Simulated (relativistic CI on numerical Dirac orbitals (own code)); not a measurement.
Calculated at this level of theory: Dirac-Coulomb-Breit CI, KLI orbitals optimised for each configuration, model QED (radiative potential, 1s self-energy scaled to tabulated hydrogen-like ionisation energies), unscaled Slater integrals (own radial code, finite nucleus).

CI space (outside the closed core [Ar] 3d10): 4s²4p⁶4d¹⁰4f¹³, 4s²4p⁶4d¹⁰4f¹²5s, 4s²4p⁶4d⁹4f¹⁴, 4s²4p⁶4d¹⁰4f¹¹5s², 4s²4p⁶4d¹⁰4f¹²5p, 4s²4p⁶4d¹⁰4f¹¹5s5p, 4s²4p⁵4d¹⁰4f¹⁴, 4s²4p⁶4d¹⁰4f¹²5d, 4s²4p⁶4d¹⁰4f¹¹5p², 4s²4p⁶4d¹⁰4f¹¹5s5d, 4s²4p⁶4d⁹4f¹³5s, 4s²4p⁶4d⁹4f¹²5s², 4s²4p⁶4d¹⁰4f¹¹5p5d, 4s4p⁶4d¹⁰4f¹⁴, 4s²4p⁶4d¹⁰4f¹²5f, 4s²4p⁶4d⁹4f¹²5s5p, 4s²4p⁶4d⁸4f¹⁴5s, 4s²4p⁶4d⁹4f¹³5p, 4s²4p⁶4d¹⁰4f¹²6s, 4s²4p⁶4d¹⁰4f¹¹5d², 4s²4p⁶4d¹⁰4f¹²5g, 4s²4p⁶4d⁹4f¹²5p², 4s²4p⁶4d⁸4f¹⁴5p, 4s²4p⁶4d¹⁰4f¹²6p, 4s²4p⁶4d⁸4f¹³5s², 4s²4p⁶4d⁹4f¹³5d, 4s²4p⁵4d¹⁰4f¹²5s², 4s²4p⁶4d¹⁰4f¹²6d, 4s²4p⁶4d⁸4f¹⁴5d, 4s²4p⁵4d¹⁰4f¹³5s, 4s²4p⁵4d⁹4f¹⁴5s, 4s²4p⁶4d¹⁰4f¹²7s, 4s²4p⁶4d⁹4f¹³6s. Levels of other configurations are missing.

At this charge energies of transitions that change n are usually good to better than 1 %, and those within a shell (Δn = 0) to a few per cent.

Outline of the computed level scheme of Bk XXXIX. Lowest level of each configuration: 4s²4p⁶4d¹⁰4f¹³ ²F°7/2 at 0.000 eV; 4s²4p⁶4d¹⁰4f¹²5s ⁴H13/2 at 236.482 eV; 4s²4p⁶4d¹⁰4f¹²5p ⁴G°11/2 at 316.620 eV.

Some strong electric-dipole decays among the lowest 45 levels: 4s²4p⁶4d¹⁰4f¹²5p ²H°11/2 → 4s²4p⁶4d¹⁰4f¹²5s ²I13/2 (3.9e+10 s⁻¹); 4s²4p⁶4d¹⁰4f¹²5p ²F°7/2 → 4s²4p⁶4d¹⁰4f¹²5s ⁴F9/2 (3.8e+10 s⁻¹); 4s²4p⁶4d¹⁰4f¹²5p ⁴G°11/2 → 4s²4p⁶4d¹⁰4f¹²5s ⁴H13/2 (3.8e+10 s⁻¹); 4s²4p⁶4d¹⁰4f¹²5p ⁴G°9/2 → 4s²4p⁶4d¹⁰4f¹²5s ⁴H11/2 (3.3e+10 s⁻¹); 4s²4p⁶4d¹⁰4f¹²5p ²K°13/2 → 4s²4p⁶4d¹⁰4f¹²5s ²I11/2 (3.3e+10 s⁻¹); 4s²4p⁶4d¹⁰4f¹²5p ²I°13/2 → 4s²4p⁶4d¹⁰4f¹²5s ²H11/2 (3.2e+10 s⁻¹); 4s²4p⁶4d¹⁰4f¹²5p ²G°9/2 → 4s²4p⁶4d¹⁰4f¹²5s ²F7/2 (3.0e+10 s⁻¹); 4s²4p⁶4d¹⁰4f¹²5p ⁴I°11/2 → 4s²4p⁶4d¹⁰4f¹²5s ⁴H9/2 (2.9e+10 s⁻¹).

LS names give the leading component of a level, which can be under half, so a name can repeat, a term be missing and a line seem to break the LS rules.

Run time: the calculation behind this took 16 s of wall time on one thread (processor not recorded).
